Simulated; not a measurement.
Results of a calculation; reference values are marked as such.
Exchange energies: the exact (Fock) value of the Kohn-Sham orbitals and density-functional approximations, as 100 (|E| - |E exact|)/|E exact|, negative where the magnitude is too small. Species: K [Ar] 4s1; Ba [Xe] 6s2; Lu2+ [Xe] 4f14 6s1. Level of theory: non-relativistic Kohn-Sham, exchange-only B88, spin-polarised, spherical densities, point nucleus (a radial shooting solver on a logarithmic mesh with Libxc functionals). Every spin shell is full or empty, so the densities are truly spherical. Functionals are evaluated on that one density, not self-consistently.

| functional | K | Ba | Lu2+ |
|---|---|---|---|
| exact (hartree) | -32.6316 | -189.025 | -282.089 |
| LDA | -7.49 | -4.65 | -3.81 |
| B88 | -0.01 | +0.03 | +0.30 |
| PBE | -0.52 | -0.42 | -0.12 |
| revPBE | -0.17 | -0.29 | -0.03 |
| RPBE | -0.04 | -0.24 | +0.01 |
| PW86 | +0.43 | -0.23 | -0.11 |
| WC | -1.47 | -0.81 | -0.43 |
| AM05 | -6.63 | -4.35 | -3.59 |
| SOGGA | -3.35 | -2.19 | -1.68 |
| APBE | +0.56 | +0.29 | +0.50 |
| revTPSS | -0.54 | -0.94 | -0.70 |
| SCAN | +0.29 | +0.13 | +0.25 |
| r2SCAN | +0.01 | -0.14 | +0.01 |
| Tao-Mo | -0.22 | -0.83 | -0.62 |
| TASK | -2.98 | -2.22 | -1.79 |

Time and hardware: 3 timed runs behind this needed 0.2 to 0.42 s of wall time each, on one thread (processor not recorded).
